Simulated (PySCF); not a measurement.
rubidium atom (Rb), doublet (core potentials on Rb).

Input for PySCF:
```python
from pyscf import gto, scf, dft, solvent

mol = gto.Mole()
mol.atom = '''
    Rb    0.00000000    0.00000000    0.00000000
'''
mol.basis = 'def2-svpd'
mol.ecp = {'Rb': 'def2-svpd'}
mol.spin = 1
mol.verbose = 4
mol.build()

mf = dft.UKS(mol)
mf.xc = 'm062x'
mf = mf.PCM()
mf.with_solvent.method = 'SS(V)PE'
mf.with_solvent.eps = 8.93
mf.kernel()
```

**Question.** Give the total energy at the level M062X/def2-SVPD, SS(V)PE(dichloromethane) run with PySCF.

**Answer.** -24.022886 Ha

**Question.** Give the HOMO energy at the level M062X/def2-SVPD, SS(V)PE(dichloromethane).

**Answer.** -3.40 eV

**Question.** Give the number of basis functions at the level M062X/def2-SVPD, SS(V)PE(dichloromethane).

**Answer.** 27

These values belong to the state on which the SCF converged, which isn't shown to be the lowest.
